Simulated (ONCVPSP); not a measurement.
# Pseudopotential generation for Mn (Z = 25): ONCV, PBE, scalar-relativistic.

ONCVPSP 4.0.1 input, shortened (lines: element, Z, core and valence counts, functional; n l f; lmax; l rc ep ncon nbas qcut; lloc lpopt rc5 dvloc0; l nproj debl; icmod fcfact rcfact), PBE, scalar-relativistic:

```
  Mn 25.00    4    2        4      upf
    1    0    2.00
    2    0    2.00
    2    1    6.00
    3    0    2.00
    3    1    6.00
    3    2    5.00
    2
    0    1.25    0.07    5   10    4.40
    1    1.45    0.00    4    7   11.40
    2    1.40    0.00    3    8   11.80
    4    5    1.20    6.00
    0    2    1.30
    1    2    1.70
    2    2    0.90
    0    0.00    0.00
```

Does this generation succeed?

No. ONCVPSP 4.0.1 stopped with "optimize: ERROR ps0norm > uunorm, code will stop": the continuity conditions at rc already need more norm inside rc than the all-electron wave has, so norm conservation cannot be met. It happened in the s channel.

Time and hardware: the ONCVPSP run behind this lasted 0.43 s of wall time on one thread (processor not recorded).
